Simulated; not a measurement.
Results of a calculation; reference values are marked as such.
All-electron atom: the nobelium ion No3+ in [Rn] 5f12.5 6f0.5 (fractional occupations, a model configuration).

Code: a radial shooting solver on a logarithmic mesh with Libxc functionals. Model: Dirac Kohn-Sham, PBEsol, spin-unpolarised, spherical densities, finite nucleus; open shells fill j = l - 1/2 first; Fermi nuclear charge, rms radius 5.9 fm (estimated from 0.836 A^(1/3) + 0.57 fm).

Energy parts (hartree):
total: -36748.9714
kinetic: 47990.3970
electron-nucleus: -97545.2580
Hartree: 13379.2866
exchange-correlation: -573.3970

Orbitals (lengths in bohr, moments of r in powers of bohr):
orbital  occ.  eigenvalue (hartree)      <r^2>
1s1/2       2             -5492.510  0.0001931
2s1/2       2             -1069.565   0.002791
2p1/2       2             -1037.102   0.001867
2p3/2       4             -798.8705   0.003020
3s1/2       2             -279.4306    0.01817
3p1/2       2             -264.1194    0.01609
3p3/2       4             -207.7706    0.02210
3d3/2       4             -183.6720    0.01636
3d5/2       6             -173.0159    0.01792
4s1/2       2             -76.13876    0.08256
4p1/2       2             -68.92962    0.08112
4p3/2       4             -53.49330     0.1065
4d3/2       4             -42.12821     0.1031
4d5/2       6             -39.42037     0.1107
4f5/2       6             -24.43922    0.09902
4f7/2       8             -23.67795     0.1025
5s1/2       2             -18.62761     0.3337
5p1/2       2             -15.59911     0.3535
5p3/2       4             -11.51944     0.4646
5d3/2       4              -7.08713     0.5549
5d5/2       6              -6.48647     0.5998
6s1/2       2              -3.61440      1.579
6p1/2       2              -2.68062      1.918
6p3/2       4              -2.00937      2.706
5f5/2       6              -1.57746      1.150
5f7/2     6.5              -1.48466      1.223
6f5/2     0.5              -0.39052      24.76
6f7/2       0              -0.38833      25.19

The highest occupied level is 6f5/2 at -10.627 eV. Summed over all electrons, <r^2> = 57.69 bohr^2, which gives a Langevin (diamagnetic) susceptibility term of -45.7 x 10^-6 cm^3/mol. The density falls to 0.001 e/bohr^3 at r = 3.55 bohr.

Timing: the run behind this took 0.2 s (wall time) on one thread (processor not recorded).
